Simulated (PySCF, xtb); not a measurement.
Ga2(mu-NH2)2(Me)4 (C4H16Ga2N2), SMILES [CH3][Ga]([CH3])[NH2].[CH3][Ga]([CH3])[NH2] (of the two monomers; the molecule is their bridged dimer), neutral, multiplicity 1.

GFN2-xTB run with xtb 6.7.1 at its own geometry gives an orbital gap of 5.81 eV and a dipole moment of 0.03 D.

The structure is a stationary point at B3LYP-D3(BJ)/def2-SVP. The isomer is the one that the SMILES or the coordinates give; other isomers of the formula were not compared. Other conformers were not sampled.

Question: What does M06-2X/def2-SVP run with PySCF give? (An estimate is asked for; the answer gives what the named calculation found.)

Answer: gap 9.84 eV (levels -8.41 and 1.43 eV), dipole 0.00 D.
